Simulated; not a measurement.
Consider the formal exchange of groups at the Se–Si bond: `C[SiH](O)[SeH]` + `NC[SiH3]` → `NC([SiH3])[SeH]` + `C[SiH2]O`.

Gas-phase electronic energies from the program, PBE0-D4/def2-TZVP geometries. CCSD(T)/CBS adds triple-zeta CCSD(T) − MP2 to the extrapolated MP2 energy (def2 sets, frozen cores). This one scheme is used for every species. For Se outer-core shells are correlated without core-valence functions, which leaves a few kJ/mol of doubt a bond. Scalar relativity is left out up to krypton. One conformer a species, not always the lowest.

```json
{"species": "`C[SiH](O)[SeH]`", "CCSD(T)/CBS(def2) energy (Eh)": "-2806.71510"}
{"species": "`NC[SiH3]`", "CCSD(T)/CBS(def2) energy (Eh)": "-386.02732"}
{"species": "`NC([SiH3])[SeH]`", "CCSD(T)/CBS(def2) energy (Eh)": "-2786.72687"}
{"species": "`C[SiH2]O`", "CCSD(T)/CBS(def2) energy (Eh)": "-405.96945"}
```

Question: Work out ΔE.

Answer: ΔE = (-2786.72687) + (-405.96945) − (-2806.71510) − (-386.02732) = 0.04610 Eh = +121.0 kJ/mol.

Largest T1 diagnostic among the species: 0.010.

In def2-TZVPP, CCSD(T) changes the Hartree–Fock value by −12.2 kJ/mol (the triples alone add −2.5 kJ/mol) and MP2 changes it by −10.5 kJ/mol. From PBE to PBE0 (25 % exact exchange), in def2-TZVPP and without D4, ΔE moves by +5.3 kJ/mol.

Wall times of runs on species here (9 to 11 atoms): PBE0-D4/def2-TZVPP single point (4 runs), 1.6 to 3.6 s each; PBE0-D4/def2-TZVP vibrational analysis (3 runs), 77 s to 2.1 min each. They ran on 2 to 4 threads of various Arm Neoverse and Intel Xeon processors (where recorded). Some hosts were shared with other jobs. The program was a development build.
